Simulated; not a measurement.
Results of a calculation; reference values are marked as such.
Numerical settings for the californium ion Cf2+, [Rn] 5f10. Level of theory: Dirac Kohn-Sham, PBEsol, spin-unpolarised, spherical densities, finite nucleus; open shells fill j = l - 1/2 first; Fermi nuclear charge, rms radius 5.84 fm (estimated from 0.836 A^(1/3) + 0.57 fm) (a radial shooting solver on a logarithmic mesh with Libxc functionals). The defaults (mesh step 0.008 in ln r, mesh end at 40 bohr or more with all orbitals vanishing there, Anderson mixing 0.5 over 9 steps, residual threshold near 1e-9 with the energy settled to 1e-9 hartree or 1e-11 of itself, here a cap of 90 iterations) give E = -33067.160 hartree and 5f7/2 at -17.277 eV in 15 iterations. Run on one thread of a shared host, so times are rough (Arm Neoverse V2): 0.18 s of CPU time, 0.18 s wall, 15 iterations on 2299 mesh points. Changes against that run (0 stands for a change within the tolerance of the run):

setting,iterations,converged,E (mhartree),e(5f7/2) (meV),CPU (s)
mesh step in ln r 0.12,4,no,diverged,-,0.01
mesh step in ln r 0.05,15,yes,+0.623,-0.0821,0.04
mesh step in ln r 0.005,15,yes,0,0,0.28
mesh end (bohr) 3,15,yes,+838,+8.25e+03,0.16
mesh end (bohr) 1,14,level above zero,+3.66e+05,+4.93e+05,0.12
residual threshold 0.001,9,yes,+0.0174,-52.5,0.13
residual threshold 1e-13,25,yes,0,0,0.24
mixing 1,14,yes,0,0,0.17
"linear mixing, mixing 0.8",90,no,+3.86e+04,+1.2e+04,1.9
"linear mixing, mixing 0.5",30,yes,0,0,0.29
mixing history 3,20,yes,0,0,0.21
iteration cap 3,3,no,+185,+869,0.05

Settled on a wrong energy, with an occupied level pushed above zero by the early mesh end: mesh end (bohr) 1 (+366 hartree). Apart from these: settings that end as converged yet miss the energy by more than 1 mhartree: mesh end (bohr) 3 (+0.838 hartree). A mesh that ends early acts as a hard wall.
